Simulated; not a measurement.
Reactions of C4H5NO (`Cc1ccno1`).

Isolated molecules relaxed with PBE0-D4/def2-TZVP; ΔE leaves out vibrations. CBS: MP2 limit from def2 TZ/QZ plus the TZ coupled-cluster correction, frozen cores. This one scheme is used for every species, atoms too. DFT in def2-TZVPP. No spin–orbit coupling; open shells (•) take unrestricted orbitals. Spin–orbit coupling would lower the free atoms: a little for C, O. Bonds to Ge are less sure, by a few kJ/mol each and by 10 to 20 or more in all where they break to atoms, as the def2 sets lack core-valence functions. Scalar relativity is left out up to krypton. One conformer a species, not always the lowest.

```
                                                                reaction  CCSD(T)/CBS(def2) (kJ/mol)
`Cc1ccno1` + `[CH3][GeH]([SH])[Cl]` → `C[S][GeH]([CH3])[Cl]` + `c1cnoc1`                          41
                                       `Cc1ccno1` + H₂ → `c1cnoc1` + CH₄                         -44
                                                `Cc1ccno1` → `N#CCC1CO1`                          21
                                               `Cc1ccno1` → `C=C1COC1=N`                           ?
                              `Cc1ccno1` → `[CH2]` (triplet) + `c1cnoc1`                         459
                                               `Cc1ccno1` → `C#CNC(C)=O`                          33
               `Cc1ccno1` + `O[SiH2]B(O)F` → `CO[SiH2]B(O)F` + `c1cnoc1`                           ?
                                      `Cc1ccno1` → 4 C• + 5 H• + N• + O•                        4800
```

**Question.** Fill in the missing values. (Best estimate.)

**Answer.** The calculation gave: `Cc1ccno1` → `C=C1COC1=N`: +40.8 kJ/mol; `Cc1ccno1` + `O[SiH2]B(O)F` → `CO[SiH2]B(O)F` + `c1cnoc1`: +70.2 kJ/mol.

Largest T1 diagnostic: 0.016, for `c1cnoc1`.

Wall-clock times of runs on species here (2 to 12 atoms): PBE0-D4/def2-TZVPP single point (12 runs), 0.05 to 4.9 s each on 2 to 4 threads, plus one NVIDIA H100 GPU for one of the runs; CCSD(T)/def2-TZVPP single point (12 runs), 0.1 s to 6 min each on 2 to 4 threads, plus one NVIDIA H100 GPU for 2 of the runs. They ran on various AMD EPYC, Arm Neoverse and Intel Xeon processors (where recorded). Some hosts and some GPUs were shared, and the program was a development build.
